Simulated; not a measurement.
Input (RPA@PBE/def2-TZVPP):

Input:
```yaml
crystal:
  periodic: [false, false, false]
  atoms:
    - {symbol: Pb, position_ang: [-0.00119146, 0.00638157, 0.63746618]}
    - {symbol: Cl, position_ang: [0.89090641, 1.01631851, -1.54608692]}
    - {symbol: Cl, position_ang: [-0.88515935, -1.04710020, -1.52874995]}
basis:
  gaussian:
    orbitals: def2-TZVPP
hamiltonian:
  xc: pbe
total_charge: 1
magnetization: {spin_polarized: true, initial_magnetization: 1}
correlation: {method: rpa, electrons: outside_noble_gas}
```

End of the output:

```
WARN dft: RAYON_NUM_THREADS=1 ignored (pool sized by the plan → 1); use --threads N
Functional definition: PBE
integrals: 0.15 GiB planned
980 factors; integrals over basis functions are off by at most 1.1e-3 eV
mean field: 0.45 GiB planned
mean field evaluation 1: about -30265.0688 eV, gradient 4.4e1 eV
mean field evaluation 2: about -30265.0625 eV, gradient 4.4e1 eV
mean field evaluation 4: about -30277.9999 eV, gradient 1.6e1 eV
mean field evaluation 8: about -30278.8645 eV, gradient 4.6e-1 eV
mean field evaluation 16: about -30278.8655 eV, gradient 1.4e-3 eV
mean field evaluation 32: about -30276.8768 eV, gradient 1.9e-6 eV
mean field evaluation 64: about -30250.2823 eV, gradient 2.3e1 eV
mean field -30278.86554183 eV, -1112.7277849100 hartree, gradient 3.9e-7 eV, S^2 0.752958; 2 other end points of the search recorded, 0 dependent functions left out
19 core orbitals not correlated
reference -30220.51187168 eV, -1110.5833270855 hartree; 9, 8 occupied and 106, 107 virtual orbitals, 980 factors
Total energy: -30240.53593673 eV, -1111.3191979034 hartree
```
